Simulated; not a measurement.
The numbers below are computed, except where a source is named.
Exchange energies: the exact (Fock) value of the Kohn-Sham orbitals and density-functional approximations, in hartree. Species: Th4+ [Rn]; Pb2+ [Hg]. Level of theory: non-relativistic Kohn-Sham, exchange-only B88, spin-polarised, spherical densities, point nucleus (a radial shooting solver on a logarithmic mesh with Libxc functionals). Every spin shell is full or empty, so the densities are truly spherical. Functionals are evaluated on that one density, not self-consistently.

functional      Th4+      Pb2+
exact       -414.705  -358.600
LDA          -399.52   -345.11
PBEsol       -407.40   -352.22
RPBE         -413.57   -357.79
PW91         -414.69   -358.76
PW86         -412.75   -357.17
G96          -416.48   -360.26
Tao-Mo       -411.09   -355.61
MVS          -414.78   -358.86

Cost: two timed runs behind this took 0.42 s of wall time each, on one thread (processor not recorded).
